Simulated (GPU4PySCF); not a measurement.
azobenzene (C₁₂H₁₀N₂), SMILES c1ccc(/N=N/c2ccccc2)cc1. Atoms are numbered in the order given.

```xyz
24

C      4.4920    -0.4132     0.0259
C      3.5973    -1.2462     0.6980
C      2.2344    -1.0210     0.6186
C      1.7552     0.0511    -0.1424
N      0.3874     0.3767    -0.2956
N     -0.4118    -0.3691     0.3057
C     -1.7797    -0.0436     0.1526
C     -2.2589     1.0288    -0.6080
C     -3.6218     1.2540    -0.6874
C     -4.5165     0.4207    -0.0157
C     -4.0410    -0.6440     0.7396
C     -2.6750    -0.8759     0.8237
C      2.6505     0.8832    -0.8138
C      4.0165     0.6513    -0.7297
H      5.5564    -0.5972     0.0940
H      3.9716    -2.0746     1.2857
H      1.5283    -1.6564     1.1327
H     -1.5528     1.6644    -1.1219
H     -3.9961     2.0826    -1.2749
H     -5.5809     0.6047    -0.0837
H     -4.7325    -1.2921     1.2617
H     -2.2767    -1.6972     1.4043
H      2.2523     1.7044    -1.3946
H      4.7081     1.2992    -1.2521
```
Charge 0, spin multiplicity 1.

Geometry: B3LYP-D3(BJ)/def2-TZVP. The values are those of a single conformer.

Two levels are set side by side: PBE-D3(BJ)/def2-TZVP (GPU4PySCF) and B3LYP-D3(BJ)/def2-TZVP (GPU4PySCF). Each level has its own optimised geometry; the coordinates shown are those of the second. Frequencies come from the Hessian of GPU4PySCF at each geometry. Differences are taken from unrounded values.

```tsv
quantity	B3LYP-D3(BJ)
mean bond length (Å)	1.264
bond C1–C2 (Å)	1.395
bond C1–C14 (Å)	1.389
bond C2–C3 (Å)	1.384
bond C3–C4 (Å)	1.399
bond C4–N5 (Å)	1.414
bond C4–C13 (Å)	1.394
bond N5–N6 (Å)	1.248
bond N6–C7 (Å)	1.414
bond C7–C8 (Å)	1.399
bond C7–C12 (Å)	1.394
bond C8–C9 (Å)	1.384
bond C9–C10 (Å)	1.395
bond C10–C11 (Å)	1.389
bond C11–C12 (Å)	1.388
bond C13–C14 (Å)	1.388
bond C1–H15 (Å)	1.082
highest harmonic wavenumber (cm⁻¹)	3216
mean harmonic wavenumber (cm⁻¹)	1266
zero-point energy (kcal/mol)	119.45
```

Q: What does PBE-D3(BJ) give, and how far is it from B3LYP-D3(BJ)? (An estimate is asked for; the answer gives what the named calculation found.)

A: 
```csv
quantity,PBE-D3(BJ),PBE-D3(BJ) minus B3LYP-D3(BJ)
mean bond length (Å),1.272,0.008
bond C1–C2 (Å),1.402,0.007
bond C1–C14 (Å),1.397,0.007
bond C2–C3 (Å),1.390,0.006
bond C3–C4 (Å),1.407,0.008
bond C4–N5 (Å),1.415,0.001
bond C4–C13 (Å),1.403,0.009
bond N5–N6 (Å),1.264,0.017
bond N6–C7 (Å),1.415,0.001
bond C7–C8 (Å),1.407,0.008
bond C7–C12 (Å),1.403,0.009
bond C8–C9 (Å),1.390,0.006
bond C9–C10 (Å),1.402,0.007
bond C10–C11 (Å),1.397,0.007
bond C11–C12 (Å),1.394,0.006
bond C13–C14 (Å),1.394,0.006
bond C1–H15 (Å),1.091,0.009
highest harmonic wavenumber (cm⁻¹),3137,-78
mean harmonic wavenumber (cm⁻¹),1229,-37
zero-point energy (kcal/mol),115.94,-3.50
```

Exact exchange shortens and stiffens bonds; PBE has none. Differences between two approximate levels are no errors against the true value.
